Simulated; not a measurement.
Start from `C[CH2][GaH][CH3]` and change one atom or group to get `[CH3][GaH][CH2]F`.

PBE0-D4/def2-TZVP geometries, multiplicity 1. Each molecule was computed in one conformer, which needn't be the lowest.

Scalar relativity is left out up to krypton.

```
                                        property  `C[CH2][GaH][CH3]`
         HOMO–LUMO gap (ωB97M-V/def2-TZVPP) / eV               10.13
              HOMO energy (PBE0/def2-TZVPP) / eV               -7.24
           HOMO–LUMO gap (B3LYP/def2-TZVPP) / eV                5.80
           LUMO energy (ωB97M-V/def2-TZVPP) / eV                0.69
size of the dipole moment (B3LYP/def2-TZVPP) / D                0.57
           HOMO energy (ωB97M-V/def2-TZVPP) / eV               -9.44
```

(1) Give the same properties after the change, and the shifts. (An estimate is asked.)

Answers

(1) Computed: 
```tsv
property	`[CH3][GaH][CH2]F`	shift
HOMO–LUMO gap (ωB97M-V/def2-TZVPP) / eV	10.19	0.06
HOMO energy (PBE0/def2-TZVPP) / eV	-7.51	-0.27
HOMO–LUMO gap (B3LYP/def2-TZVPP) / eV	5.78	-0.02
LUMO energy (ωB97M-V/def2-TZVPP) / eV	0.43	-0.26
size of the dipole moment (B3LYP/def2-TZVPP) / D	1.22	0.65
HOMO energy (ωB97M-V/def2-TZVPP) / eV	-9.76	-0.32
```

Dipoles are sizes alone; their direction can turn.

B3LYP here is the variant with VWN-RPA as its local correlation; programs differ in this.

Positive LUMOs are unbound, so they and the gaps depend on the basis.

Wall times of runs on species here (10 to 13 atoms): PBE0-D4/def2-TZVPP single point (2 runs), 2 to 2.8 s each; B97M-V/def2-TZVPP single point, 8.5 s; wB97M-V/def2-TZVPP single point (2 runs), 6.5 to 11 s each; PBE0-D4/def2-TZVP relaxation (2 runs), 26 to 42 s each; PBE0-D4/def2-TZVP vibrational analysis, 2.6 min. They ran on 4 threads of Intel Xeon 6975P-C (where recorded). Some hosts were shared, and the program was a development build.
